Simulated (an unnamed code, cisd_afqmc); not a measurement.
System: AlNH$_{4}$, charge 0, singlet. AlNH4 (SMILES [NH2][AlH2]).
wB97X-D3(BJ)/def2-SVP geometry:
```
Al
N 1 1.7732
H 2 1.0152 1 125.15
H 2 1.0152 3 109.70 1 180.00
H 1 1.5852 2 118.06 3 0.00
H 1 1.5852 5 123.87 2 -180.00
```
Charge 0, spin multiplicity 1.

Total energies in cc-pV(T+d)Z, 12 correlated electrons, 6 frozen orbitals. Open shells are spin-unrestricted; no spin-orbit coupling. Cores are frozen in correlated methods. No relativity. AFQMC is phaseless with a CISD trial state; ± is one standard error, without the phaseless bias. Outlying blocks are dropped, and bars are widened where a walk drifts. Over all cases where full CI ran beside it in this data, AFQMC minus full CI had a median of +0.1 mEh and passed +0.4 mEh in a tenth of the cases.

```
method         program         energy (Eh)  minus AFQMC/CISD (mEh)
----------  ----------  ------------------  ----------------------
HF             unnamed          -298.75571             342.4 ± 0.2
MP2            unnamed          -299.06288              35.2 ± 0.2
CCSD           unnamed          -299.08702              11.1 ± 0.2
CCSD(T)        unnamed          -299.09769               0.4 ± 0.2
AFQMC/CISD  cisd_afqmc  -299.0981 ± 0.0002                     0.0
```

The unnamed code is an electronic-structure program.
